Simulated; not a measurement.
The numbers below are computed, except where a source is named.
All-electron atom: neutral astatine in [Hg] 6p5. Code: a radial shooting solver on a logarithmic mesh with Libxc functionals. Model: non-relativistic Kohn-Sham, r2SCAN, spin-unpolarised, spherical densities, point nucleus; meta-GGA in the generalised Kohn-Sham scheme; relativity is left out, which matters for an element this heavy.

Unscreened Slater integrals over Kohn-Sham orbitals (eV).

F0(6p,6p): 9.1806
F2(6p,6p): 4.9414
F0(6p,6s): 9.9508
G1(6p,6s): 6.6113
F0(6p,5d): 11.495
F2(6p,5d): 3.2633
G1(6p,5d): 0.94570
G3(6p,5d): 0.87585
F0(6p,5p): 11.679
F2(6p,5p): 2.7182
G0(6p,5p): 0.43680
G2(6p,5p): 0.59568
F0(6s,6s): 11.003
F0(6s,5d): 13.410
G2(6s,5d): 1.6353
F0(6s,5p): 13.698
G1(6s,5p): 0.86296
F0(5d,5d): 22.184
F2(5d,5d): 11.729
F4(5d,5d): 7.9151
F0(5d,5p): 23.902
F2(5d,5p): 12.540
G1(5d,5p): 15.782
G3(5d,5p): 9.9039
F0(5p,5p): 26.148
F2(5p,5p): 14.179

Derived for the open shells (J is the average intra-shell exchange parameter used in DFT+U). 6p: J = F2/5 = 0.9883 eV.

The run behind this took 0.1 s (wall time) on one thread (processor not recorded).
